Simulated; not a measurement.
One composition, many first guesses: PbH3. Multiplicity 2 throughout.

Method: frozen-core CCSD(T)/def2-TZVP with def2 ECPs, unrestricted.

```csv
,start,first stationary point,final structure,point group,ΔE (kcal/mol)
A,trigonal planar,"first-order saddle (D3h; trigonal planar; against the end: H–Pb 1.73 against 1.77 Å; sorted bond angles differing by up to 11°; the saddle for umbrella inversion)","same bonds, pyramidal, angles summing to 327°",C3v,0.0
B,T-shaped,"first-order saddle (C2v; T-shaped; against the end: H–Pb 1.83/2.01 against 1.77 Å; sorted bond angles differing by up to 69°, perhaps another electronic state)","same bonds, pyramidal, angles summing to 327°",C3v,0.0
C,"pyramidal, angles summing to 284°",minimum,"same bonds, pyramidal, angles summing to 327°",C3v,0.0
```

A symmetric start tends to keep its symmetry and may stop on a saddle point; such points were followed down their imaginary modes. ΔE is the electronic energy of the final structure above the lowest one found. Bonds are judged by distance (1.2 times the sum of covalent radii, 1.32 for bridging hydrogen, 1.5 where pieces are held stiffly; atoms across a flat four-ring of two O, N, S or halogen bridges, and doubly bridged s-block atoms, are not joined). These are local relaxations, not a global search.
Frozen orbitals beyond the core potentials: 4. Spin–orbit coupling is left out, which matters for heavy atoms.
